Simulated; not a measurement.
Reactions of AlH5O3Si (`[OH][Al]([OH])[O][SiH3]`).

Calculated with an electronic-structure code (gas phase, PBE0-D4/def2-TZVP geometries, no zero-point term in ΔE). CCSD(T)/CBS is the MP2 limit (def2-TZVPP, def2-QZVPP) plus CCSD(T) − MP2 in def2-TZVPP, frozen cores. This one scheme is used for every species. DFT in def2-TZVPP. For Br, Ga, Se outer-core shells are correlated without core-valence functions, which leaves a few kJ/mol of doubt a bond. Scalar relativity is left out up to krypton. One conformer a species, not always the lowest.

```json
{"reaction": "`[OH][Al]([OH])[O][SiH3]` + `O=CO` → `O=CO[SiH3]` + `[OH][Al]([OH])[OH]`", "ωB97M-V (eV)": "0.30", "HF/CBS(def2) (eV)": "0.41", "PBE0-D4 (eV)": "0.32", "CCSD(T)/CBS(def2) (eV)": "0.29"}
{"reaction": "`[OH][Al]([OH])[O][SiH3]` + `[CH3][AlH][Br]` → `[CH3][Al]([SiH3])[Br]` + `[OH][Al]([OH])[OH]`", "ωB97M-V (eV)": "1.07", "HF/CBS(def2) (eV)": "1.38", "PBE0-D4 (eV)": "0.84", "CCSD(T)/CBS(def2) (eV)": "1.01"}
{"reaction": "`[OH][Al]([OH])[O][SiH3]` + `O[Si]F` → `F[Si]O[SiH3]` + `[OH][Al]([OH])[OH]`", "ωB97M-V (eV)": "0.11", "HF/CBS(def2) (eV)": "0.14", "PBE0-D4 (eV)": "0.11", "CCSD(T)/CBS(def2) (eV)": "0.10"}
{"reaction": "`[OH][Al]([OH])[O][SiH3]` + H₂Se → `[OH][Al]([OH])[SeH]` + `O[SiH3]`", "ωB97M-V (eV)": "0.46", "HF/CBS(def2) (eV)": "0.61", "PBE0-D4 (eV)": "0.36", "CCSD(T)/CBS(def2) (eV)": "0.44"}
{"reaction": "`[OH][Al]([OH])[O][SiH3]` + `CS[SiH2]O` → `CS[SiH2]O[SiH3]` + `[OH][Al]([OH])[OH]`", "ωB97M-V (eV)": "0.04", "HF/CBS(def2) (eV)": "0.12", "PBE0-D4 (eV)": "0.04", "CCSD(T)/CBS(def2) (eV)": "0.03"}
{"reaction": "`[OH][Al]([OH])[O][SiH3]` + `[OH][Ga]([OH])[SH]` → `[OH][Ga]([SH])[O][SiH3]` + `[OH][Al]([OH])[OH]`", "ωB97M-V (eV)": "0.08", "HF/CBS(def2) (eV)": "0.12", "PBE0-D4 (eV)": "0.08", "CCSD(T)/CBS(def2) (eV)": "0.07"}
{"reaction": "`[OH][Al]([OH])[O][SiH3]` + `C[O][Ga]([OH])[Br]` → `C[O][Ga]([Br])[O][SiH3]` + `[OH][Al]([OH])[OH]`", "ωB97M-V (eV)": "0.10", "HF/CBS(def2) (eV)": "0.12", "PBE0-D4 (eV)": "0.10", "CCSD(T)/CBS(def2) (eV)": "0.09"}
{"reaction": "`[OH][Al]([OH])[O][SiH3]` + H₂ → `[OH][AlH][OH]` + `O[SiH3]`", "ωB97M-V (eV)": "1.39", "HF/CBS(def2) (eV)": "1.41", "PBE0-D4 (eV)": "1.35", "CCSD(T)/CBS(def2) (eV)": "1.45"}
```

Largest T1 diagnostic: 0.016, for `O=CO`.

Wall-clock times of runs on species here (2 to 13 atoms): PBE0-D4/def2-TZVPP single point (19 runs), 0.05 to 11 s each on 2 to 4 threads, plus one NVIDIA H100 GPU for one of the runs; wB97M-V/def2-TZVPP single point (19 runs), 0.15 to 27 s each on 2 to 4 threads, plus one NVIDIA H100 GPU for one of the runs; PBE0-D4/def2-TZVP relaxation (19 runs), 0.15 s to 3.6 min each on 2 to 4 threads, plus one NVIDIA H100 GPU for 3 of the runs; PBE0-D4/def2-TZVP vibrational analysis (14 runs), 0.15 s to 9.2 min each on 2 to 4 threads, plus one NVIDIA H100 GPU for one of the runs. They ran on various AMD EPYC, Arm Neoverse and Intel Xeon processors (where recorded). Some hosts and some GPUs were shared, and the program was a development build.
